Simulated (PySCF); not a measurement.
Ga(NH3)Et3, C6H18GaN.
Bonds: Ga1–N2, Ga1–C6, Ga1–C13, Ga1–C20, C6–C7, C13–C14, C20–C21. Hydrogens: H3, H4, H5 on N2; H8, H9 on C6; H10, H11, H12 on C7; H15, H16 on C13; H17, H18, H19 on C14; H22, H23 on C20; H24, H25, H26 on C21.

Computed by this run: PBE0-D3(BJ)/def2-SVP geometry optimisation, gas phase in PySCF 2.14.0; density fitting, grid level 1; the optimiser is geomeTRIC in internal coordinates, started from a GFN2-xTB structure with every atom displaced at random (about 0.03 Å).

Step 1: E = -60356.0645 eV
```
atom  x, y, z in Å  |  force x, y, z in eV/Å
Ga1     0.0426   -0.0357   -0.3563   -0.791   0.502   0.154
N2     -0.0461    0.0105    1.8579    0.242   0.024  -0.298
H3      0.0471   -0.9418    2.2049   -0.028   0.035   0.140
H4     -0.9101    0.4177    2.2090   -0.040  -0.055   0.003
H5      0.7348    0.5679    2.2015   -0.032  -0.061   0.098
C6      2.0106    0.0558   -0.5757    0.481  -0.527   0.149
C7      2.7117   -1.2522   -0.1519   -0.325   0.389  -0.110
H8      2.4406    0.8966   -0.0005   -0.140   0.049   0.007
H9      2.2719    0.2793   -1.6241   -0.101   0.007  -0.056
H10     3.8034   -1.2029   -0.2838    0.080  -0.115   0.011
H11     2.5153   -1.4839    0.9088    0.078  -0.021   0.046
H12     2.3265   -2.1106   -0.7253    0.107  -0.023  -0.033
C13    -1.0352    1.6594   -0.6024    0.916  -0.159   0.345
C14    -0.2247    2.8746   -0.1379   -0.208   0.029  -0.286
H15    -1.9491    1.5442    0.0025   -0.214   0.099  -0.206
H16    -1.3012    1.7708   -1.6632   -0.257   0.018  -0.025
H17    -0.7593    3.8297   -0.2902    0.024   0.039   0.119
H18     0.0517    2.8188    0.9288   -0.046   0.015   0.047
H19     0.7242    2.9572   -0.6938    0.000   0.002   0.006
C20    -1.0175   -1.7069   -0.6111    0.543  -0.337  -0.210
C21    -2.5089   -1.6232   -0.3012    0.353   0.019   0.103
H22    -0.5261   -2.5216   -0.0446   -0.143  -0.011   0.140
H23    -0.8351   -2.0204   -1.6582   -0.250   0.060  -0.015
H24    -3.0307   -2.5784   -0.4698   -0.100  -0.005  -0.075
H25    -2.6870   -1.3543    0.7552   -0.022   0.028  -0.008
H26    -2.9908   -0.8446   -0.9085   -0.129  -0.003  -0.047
```

Step 2: E = -60356.1340 eV
```
atom  x, y, z in Å  |  force x, y, z in eV/Å
Ga1     0.0301   -0.0242   -0.3491   -0.349   0.152   0.130
N2     -0.0356    0.0054    1.8564    0.016   0.004  -0.123
H3      0.0503   -0.9442    2.2157   -0.023   0.026   0.063
H4     -0.9045    0.4102    2.2100    0.116  -0.071  -0.042
H5      0.7444    0.5535    2.2159   -0.030   0.002   0.061
C6      2.0109    0.0305   -0.5683    0.178  -0.239  -0.055
C7      2.7138   -1.2658   -0.1528   -0.048   0.117  -0.063
H8      2.4247    0.8808    0.0027   -0.035   0.050   0.009
H9      2.2533    0.2573   -1.6241   -0.066  -0.007   0.061
H10     3.8093   -1.2261   -0.2894   -0.022  -0.032   0.008
H11     2.5359   -1.5055    0.9096    0.016  -0.016   0.039
H12     2.3409   -2.1296   -0.7281    0.037   0.011   0.000
C13    -1.0132    1.6699   -0.6025    0.331   0.031   0.082
C14    -0.2403    2.9065   -0.1436   -0.115   0.054  -0.049
H15    -1.9537    1.5690   -0.0310   -0.079   0.054  -0.132
H16    -1.2903    1.7743   -1.6664   -0.093  -0.013   0.056
H17    -0.7887    3.8548   -0.2954   -0.007  -0.034   0.030
H18     0.0123    2.8615    0.9310    0.003   0.007   0.005
H19     0.7165    3.0077   -0.6799    0.032  -0.001  -0.014
C20    -1.0030   -1.7161   -0.6174    0.260  -0.104  -0.073
C21    -2.4897   -1.6266   -0.2980    0.026   0.004   0.037
H22    -0.5282   -2.5318   -0.0428   -0.015  -0.023   0.082
H23    -0.8545   -2.0234   -1.6667   -0.081   0.003  -0.096
H24    -3.0269   -2.5760   -0.4716   -0.015   0.031  -0.016
H25    -2.6695   -1.3560    0.7575   -0.006   0.007   0.015
H26    -2.9857   -0.8501   -0.9017   -0.032  -0.012  -0.016
```

Problem. Estimate the geometry and energy of step 3. (The exact step hangs on the optimiser's Hessian estimate; all steps are aligned on step 2, rigid shifts and turns removed.)

Solution. E = -60356.1545 eV, largest force 0.121 eV/Å
```
atom  x, y, z in Å  |  force x, y, z in eV/Å
Ga1     0.0187   -0.0160   -0.3406   -0.080   0.057   0.070
N2     -0.0261   -0.0111    1.8548   -0.043  -0.013  -0.002
H3      0.0533   -0.9590    2.2215   -0.004   0.005   0.003
H4     -0.8953    0.3894    2.2110    0.077  -0.028  -0.031
H5      0.7492    0.5322    2.2323   -0.015   0.023   0.013
C6      2.0071    0.0052   -0.5627   -0.032   0.027  -0.067
C7      2.7099   -1.2833   -0.1503    0.072  -0.044   0.007
H8      2.4135    0.8648    0.0017    0.021   0.004  -0.010
H9      2.2308    0.2334   -1.6217   -0.003  -0.017   0.042
H10     3.8058   -1.2503   -0.2928   -0.032   0.014   0.004
H11     2.5451   -1.5260    0.9150   -0.014   0.001  -0.003
H12     2.3417   -2.1502   -0.7236   -0.011   0.009   0.007
C13    -0.9967    1.6943   -0.6054    0.009  -0.016  -0.016
C14    -0.2543    2.9467   -0.1485    0.001   0.031   0.041
H15    -1.9628    1.6102   -0.0725    0.000  -0.001  -0.024
H16    -1.2738    1.7894   -1.6717    0.038  -0.021   0.028
H17    -0.8209    3.8810   -0.3131   -0.007  -0.020  -0.015
H18    -0.0221    2.9178    0.9319    0.016  -0.009  -0.015
H19     0.7116    3.0619   -0.6674   -0.003   0.001  -0.005
C20    -0.9864   -1.7232   -0.6268    0.011  -0.018  -0.055
C21    -2.4713   -1.6346   -0.2888   -0.076  -0.013  -0.003
H22    -0.5123   -2.5383   -0.0483    0.022   0.015  -0.012
H23    -0.8628   -2.0219   -1.6844   -0.005   0.008   0.030
H24    -3.0169   -2.5796   -0.4640    0.019   0.009   0.013
H25    -2.6451   -1.3672    0.7692    0.017  -0.006   0.002
H26    -2.9811   -0.8596   -0.8850    0.022  -0.001  -0.001
```

The energy changes by -0.0204 eV. The first-order estimate −F·Δx gives -0.0383 eV and the mean of the old and new forces, exact on a quadratic surface, -0.0206 eV. The step makes an angle of 72° with the force vector and moves no atom by more than 0.066 Å.

The cost below is that of the whole optimisation. Hardware: 2 threads, Intel Xeon Platinum 8259CL at 2.50 GHz (x86_64), shared host. Cost: 6.9 min wall, 16 min CPU, 1.2 GiB resident at most.
